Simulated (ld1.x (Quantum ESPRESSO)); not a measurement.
Plane-wave convergence, TM semilocal potential for polonium (Po)

* Element: polonium (Po)
* Generator: ld1.x (Quantum ESPRESSO) 7.5
* Type: norm-conserving Troullier–Martins (semilocal form)
* Functional: LDA (PZ)
* Relativity: scalar-relativistic
* Frozen core: [Kr] 4d10 4f14 5s2
* Valence charge: 22
* Reference configuration: 5p6 5d10 6s2 6p3 (charge +1)
* Partial waves: 6s (bound): rc 1.65 bohr; 5p (bound): rc 0.85 bohr; 5d (bound): rc 1.00 bohr
* Local potential: the d channel
* Core correction: a·sin(br)/r model core, default radius (core density twice the valence density)

Occupied shells without a wave of their own: 6p. They enter only through the test configuration that unscreens the potential, and ld1.x also counts them in the model core charge.

The pseudo-atom Hamiltonian at the reference potential is diagonalised in spherical Bessel functions j_l(qr) that vanish at 20 bohr, with q² up to the cutoff. All-electron valence levels (Ry): 6s -1.8602, 5p -8.4437, 6p -0.9719, 5d -3.0796.

Problem. How do the lowest levels (Ry) of each channel move with the cutoff, and are there ghosts?

Solution.

| cutoff (Ry) | s #1 | s #2 | p #1 | p #2 | d #1 | d #2 | Σ f·Δε (mRy) |
| --- | --- | --- | --- | --- | --- | --- | --- |
| 8 | -1.7979 | -0.3730 | -5.0260 | -0.5589 | -0.9738 | -0.1572 | 42960.4 |
| 15 | -1.8288 | -0.3802 | -7.4098 | -0.8065 | -1.7947 | -0.2017 | 19644.0 |
| 25 | -1.8489 | -0.3830 | -8.1305 | -0.9391 | -2.6378 | -0.2395 | 6450.9 |
| 35 | -1.8567 | -0.3846 | -8.1597 | -0.9555 | -2.9786 | -0.2558 | 2802.8 |
| 50 | -1.8585 | -0.3848 | -8.2499 | -0.9600 | -3.0745 | -0.2614 | 1286.2 |
| 70 | -1.8598 | -0.3850 | -8.3853 | -0.9746 | -3.0777 | -0.2617 | 395.0 |
| 100 | -1.8601 | -0.3851 | -8.4211 | -0.9809 | -3.0779 | -0.2617 | 159.2 |
| 140 | -1.8602 | -0.3851 | -8.4309 | -0.9815 | -3.0787 | -0.2617 | 89.7 |
| 180 | -1.8602 | -0.3851 | -8.4411 | -0.9827 | -3.0793 | -0.2618 | 19.0 |
| 260 | -1.8602 | -0.3851 | -8.4427 | -0.9829 | -3.0794 | -0.2618 | 7.2 |
| 400 | -1.8602 | -0.3851 | -8.4437 | -0.9830 | -3.0795 | -0.2618 | 0.0 |

Result: no extra level below or beside the all-electron valence levels (s, p, d tested); the semilocal form is local in each channel, so this says nothing of the separable form that plane-wave codes build from it; 10 mRy is reached at 260 Ry and 1 mRy at over 300 Ry.

ld1.x takes every shell without a wave as core, so the model core holds the 6p electrons as well and exchange and correlation see them twice. This cancels in the reference configuration, but the file is broken for other ones, and its errors say nothing about a proper core correction. Its largest configuration-test error is -855 meV.

Time and hardware: the calculation behind this took 2.1 s (wall time) on one thread (processor not recorded).
